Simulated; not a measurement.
Consider the isomerisation: `C[Si](C)(N)Cl` → `CCN[SiH2]Cl`.

Program: an electronic-structure code. Geometries: PBE0-D4/def2-TZVP. ΔE: electronic, gas phase. CCSD(T)/CBS adds triple-zeta CCSD(T) − MP2 to the extrapolated MP2 energy (def2 sets, frozen cores). DFT in def2-TZVPP. B3LYP here is the variant with VWN-RPA as its local correlation; programs differ in this. HSE06 is defined as in plane-wave codes. Each species was taken in one conformer, which may not be the lowest.

```tsv
level	ΔE (kcal/mol)	difference from CCSD(T)/CBS
LDA (SPW92)	30.3	-1.3
PBE-D4	31.1	-0.5
revPBE-D4	30.7	-0.9
BLYP-D4	30.2	-1.4
r2SCAN-D4	33.1	1.5
PBE0-D4	31.5	-0.1
B3LYP-D4	30.7	-0.9
r2SCANh-D4	33.1	1.5
r2SCAN0-D4	32.9	1.3
HSE06-D4	31.5	-0.1
CAM-B3LYP-D4	30.4	-1.2
ωB97X-V	30.4	-1.2
ωB97M-V	32.4	0.8
B2PLYP	30.8	-0.8
PBE	30.7	-0.9
revPBE	30.7	-0.9
BLYP	29.4	-2.2
r2SCAN	33.0	1.4
PBE0	31.2	-0.4
B3LYP	30.0	-1.6
r2SCAN0	32.8	1.2
HSE06	31.2	-0.4
BHLYP	30.0	-1.6
CAM-B3LYP	30.0	-1.6
LC-ωPBE	31.9	0.3
RPA@PBE/def2-TZVPP	28.0	-3.6
HF/def2-SVP	24.3	-7.3
MP2/def2-SVP	25.6	-6.0
CCSD/def2-SVP	23.6	-8.0
CCSD(T)/def2-SVP	23.4	-8.2
HF/def2-TZVPP	28.1	-3.5
MP2/def2-TZVPP	32.3	0.7
SCS-MP2/def2-TZVPP	30.1	-1.5
CCSD/def2-TZVPP	30.5	-1.1
CCSD(T)/def2-TZVPP	30.8	-0.8
HF/def2-QZVPP	28.0	-3.6
MP2/def2-QZVPP	32.7	1.1
HF/CBS(def2)	28.0	-3.6
MP2/CBS(def2)	33.1	1.5
CCSD/CBS(def2)	31.3	-0.3
CCSD(T)/CBS	31.6	0
```

Largest T1 diagnostic among the species: 0.010.

Leaving LDA and LC-ωPBE aside and taking each functional with its dispersion term where it has one, the values, not all of them listed here, spread over 3.2 kcal/mol, from BLYP-D4 to B97M-V. In def2-TZVPP, CCSD(T) changes the Hartree–Fock value by +2.7 kcal/mol (the triples alone add +0.2 kcal/mol) and MP2 changes it by +4.2 kcal/mol. At CCSD(T), def2-SVP lies −8.2 kcal/mol from the extrapolated value and def2-TZVPP −0.8 kcal/mol.

CCSD(T)/CBS has its own doubt, a few kJ/mol and more with outer-core shells, so smaller differences from it don't rank the levels.

Wall-clock times of runs on species here (13 atoms): BLYP-D4/def2-TZVPP single point (2 runs), 2.2 to 2.9 s each; LC-wPBE/def2-TZVPP single point, 3.6 s; CCSD(T)/def2-SVP single point (2 runs), 4.4 to 8 s each; r2SCANh-D4/def2-TZVPP single point (2 runs), 4.8 to 8 s each; MP2/def2-QZVPP single point (2 runs), 30 to 38 s each; CCSD(T)/def2-TZVPP single point (2 runs), 2.5 to 5.5 min each. They ran on 4 threads of Arm Neoverse V1 or Intel Xeon at 2.8 GHz. The hosts were shared, and the program was a development build.
